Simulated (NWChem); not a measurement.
System: BH₃OCl₂; SMILES of its parts ClBCl.O

Input file for NWChem:

```
start job
memory heap 200 mb stack 900 mb global 1100 mb
geometry units angstroms noautoz
  B      0.185290     0.599268     0.000000
  H      0.340554     1.798866     0.000000
  Cl    -0.523089    -0.094289     1.549670
  Cl    -0.523089    -0.094289    -1.549670
  O      1.716799    -0.076022     0.000000
  H      1.673311    -0.669660     0.788698
  H      1.673311    -0.669660    -0.788698
end
basis spherical
  * library def2-svp
end
dft
  xc pbe0
  iterations 150
  mulliken
end
task dft energy
```

Output (shortened):

```
             Northwest Computational Chemistry Package (NWChem) 7.3.0
             --------------------------------------------------------

 CS  symmetry detected

                             Geometry "geometry" -> ""
                             -------------------------

 Output coordinates in angstroms (scale by  1.889725989 to convert to a.u.)

  No.       Tag          Charge          X              Y              Z
 ---- ---------------- ---------- -------------- -------------- --------------
    1 B                    5.0000     0.18277775     0.60385141     0.00000000
    2 H                    1.0000     0.35536537     1.80107979     0.00000000
    3 Cl                  17.0000    -0.53555240    -0.07939372    -1.54967000
    4 Cl                  17.0000    -0.53555240    -0.07939372     1.54967000
    5 O                    8.0000     1.70436563    -0.09350555     0.00000000
    6 H                    1.0000     1.65230131    -0.68645293    -0.78869800
    7 H                    1.0000     1.65230131    -0.68645293     0.78869800

 Effective nuclear repulsion energy (a.u.)     199.4880217698

      Symmetry information
      --------------------

 Group name             Cs
 Group number              2
 Group order               2
 No. of unique centers     5

                                 NWChem DFT Module
                                 -----------------

 Summary of "ao basis" -> "ao basis" (spherical)
 ------------------------------------------------------------------------------
       Tag                 Description            Shells   Functions and Types
 ---------------- ------------------------------  ------  ---------------------
 B                          def2-svp                 6       14   3s2p1d
 H                          def2-svp                 3        5   2s1p
 Cl                         def2-svp                 8       18   4s3p1d
 O                          def2-svp                 6       14   3s2p1d

      Symmetry analysis of basis
      --------------------------

        a'         47
        a"         32

            General Information
            -------------------
          SCF calculation type: DFT
          Wavefunction type:  closed shell.
          No. of atoms     :     7
          No. of electrons :    50
           Alpha electrons :    25
            Beta electrons :    25
          Charge           :     0
          Spin multiplicity:     1
          Use of symmetry is: on ; symmetry adaption is: on
          Maximum number of iterations: 150
          AO basis - number of functions:    79
                     number of shells:    37
          Convergence on energy requested:  1.00D-06
          Convergence on density requested:  1.00D-05
          Convergence on gradient requested:  5.00D-04

              XC Information
              --------------
                         PBE0 Method XC Functional
                     Hartree-Fock (Exact) Exchange  0.250
          PerdewBurkeErnzerhof Exchange Functional  0.750
            Perdew 1991 LDA Correlation Functional  1.000 local
           PerdewBurkeErnz. Correlation Functional  1.000 non-local

             Grid Information
             ----------------
          Grid used for XC integration:  medium
          Radial quadrature: Mura-Knowles
          Angular quadrature: Lebedev.
          Tag              B.-S. Rad. Rad. Pts. Rad. Cut. Ang. Pts.
          ---              ---------- --------- --------- ---------
          B                   0.85       49           8.0       434
          H                   0.35       45           9.0       434
          Cl                  1.00       88          10.0       590
          O                   0.60       49           8.0       434
          Grid pruning is: on
          Number of quadrature shells:   276
          Spatial weights used:  Erf1

      Superposition of Atomic Density Guess
      -------------------------------------

 Sum of atomic energies:       -1019.34002396

      Non-variational initial energy
      ------------------------------

 Total energy =   -1020.508199
 1-e energy   =   -1804.038216
 2-e energy   =     584.041995
 HOMO         =      -0.377917
 LUMO         =       0.090052

      Symmetry analysis of molecular orbitals - initial
      -------------------------------------------------

  Numbering of irreducible representations:

     1 a'          2 a"

  Orbital symmetries:

     1 a'          2 a"          3 a'          4 a'          5 a"
     6 a'          7 a"          8 a'          9 a"         10 a'
    11 a"         12 a'         13 a'         14 a'         15 a"
    16 a'         17 a"         18 a'         19 a'         20 a"
    21 a'         22 a"         23 a'         24 a"         25 a'
    26 a'         27 a'         28 a"         29 a'         30 a"
    31 a'         32 a'         33 a'         34 a"         35 a'

     ---------------------------------------------
      Total Density - Mulliken Population Analysis
     ---------------------------------------------

    Atom       Charge   Shell Charges
 -----------   ------   -------------------------------------------------------
    1 B    5     4.43   1.99  0.82  0.10  1.06  0.35  0.11
    2 H    1     1.11   0.74  0.36  0.01
    3 Cl  17    17.39   2.00  1.99  1.23  0.71  5.94  2.18  3.32  0.01
    4 Cl  17    17.39   2.00  1.99  1.23  0.71  5.94  2.18  3.32  0.01
    5 O    8     8.36   1.99  1.09  0.57  2.94  1.77  0.01
    6 H    1     0.66   0.50  0.09  0.06
    7 H    1     0.66   0.50  0.09  0.06

   convergence    iter        energy       DeltaE   RMS-Dens  Diis-err
 ---------------- ----- ----------------- --------- --------- ---------
 d= 0,ls=0.0,diis     1  -1021.5144013248 -1.22D+03  1.32D-02  5.30D-01
 d= 0,ls=0.0,diis     2  -1021.5288316432 -1.44D-02  7.41D-03  4.01D-01
 d= 0,ls=0.0,diis     3  -1021.5793571698 -5.05D-02  1.53D-03  2.29D-02
 d= 0,ls=0.0,diis     4  -1021.5824968196 -3.14D-03  2.03D-04  4.54D-04
 d= 0,ls=0.0,diis     5  -1021.5825501328 -5.33D-05  4.32D-05  2.18D-05
  Resetting Diis
 d= 0,ls=0.0,diis     6  -1021.5825523524 -2.22D-06  1.66D-05  3.42D-06
 d= 0,ls=0.0,diis     7  -1021.5825526521 -3.00D-07  1.09D-05  4.77D-07
 d= 0,ls=0.0,diis     8  -1021.5825526148  3.73D-08  6.06D-06  9.00D-07

         Total DFT energy =    -1021.582552614778
      One electron energy =    -1806.493621891663
           Coulomb energy =      655.286145160211
    Exchange-Corr. energy =      -69.863097653174
 Nuclear repulsion energy =      199.488021769848

 Numeric. integr. density =       49.999997623316

                  Occupations of the irreducible representations
                  ----------------------------------------------

                     irrep           alpha         beta
                     --------     --------     --------
                     a'               15.0         15.0
                     a"               10.0         10.0

                       DFT Final Molecular Orbital Analysis
                       ------------------------------------

 Vector   23  Occ=2.000000D+00  E=-3.239633D-01  Symmetry=a"
              MO Center= -4.9D-01, -7.2D-02,  1.6D-14, r^2= 3.5D+00
   Bfn.  Coefficient  Atom+Function         Bfn.  Coefficient  Atom+Function
  ----- ------------  ---------------      ----- ------------  ---------------
    30      0.335859  3 Cl px                48     -0.335859  4 Cl px
    31     -0.319079  3 Cl py                49      0.319079  4 Cl py
    27      0.237043  3 Cl px                28     -0.236817  3 Cl py
    45     -0.237043  4 Cl px                46      0.236817  4 Cl py
    24      0.139090  3 Cl px                42     -0.139090  4 Cl px

 Vector   24  Occ=2.000000D+00  E=-3.060567D-01  Symmetry=a"
              MO Center= -5.0D-01, -5.0D-02, -8.3D-13, r^2= 3.6D+00
   Bfn.  Coefficient  Atom+Function         Bfn.  Coefficient  Atom+Function
  ----- ------------  ---------------      ----- ------------  ---------------
    32      0.351027  3 Cl pz                50      0.351027  4 Cl pz
    29      0.256976  3 Cl pz                47      0.256976  4 Cl pz
    31     -0.221781  3 Cl py                49      0.221781  4 Cl py
    30     -0.219537  3 Cl px                48      0.219537  4 Cl px
    28     -0.167850  3 Cl py                46      0.167850  4 Cl py

 Vector   25  Occ=2.000000D+00  E=-3.033594D-01  Symmetry=a'
              MO Center= -2.6D-01,  3.5D-01, -2.0D-14, r^2= 3.5D+00
   Bfn.  Coefficient  Atom+Function         Bfn.  Coefficient  Atom+Function
  ----- ------------  ---------------      ----- ------------  ---------------
    31      0.385431  3 Cl py                49      0.385431  4 Cl py
    28      0.286193  3 Cl py                46      0.286193  4 Cl py
    16     -0.270232  2 H  s                 15     -0.261734  2 H  s
     5      0.211199  1 B  py                25      0.165535  3 Cl py
    43      0.165535  4 Cl py                 8      0.100133  1 B  py

 Vector   26  Occ=0.000000D+00  E= 9.074384D-03  Symmetry=a'
              MO Center=  1.6D+00, -7.9D-01,  2.0D-14, r^2= 3.2D+00
   Bfn.  Coefficient  Atom+Function         Bfn.  Coefficient  Atom+Function
  ----- ------------  ---------------      ----- ------------  ---------------
    58      0.901593  5 O  s                 71     -0.816657  6 H  s
    76     -0.816657  7 H  s                 63     -0.306537  5 O  py
    60     -0.231821  5 O  py                57      0.219321  5 O  s
    70     -0.172361  6 H  s                 75     -0.172361  7 H  s
     8     -0.155803  1 B  py                30      0.152543  3 Cl px

[...]
```

Level: PBE0/def2-SVP. Geometry: optimised at PBE-D3(BJ)/def2-SVP.
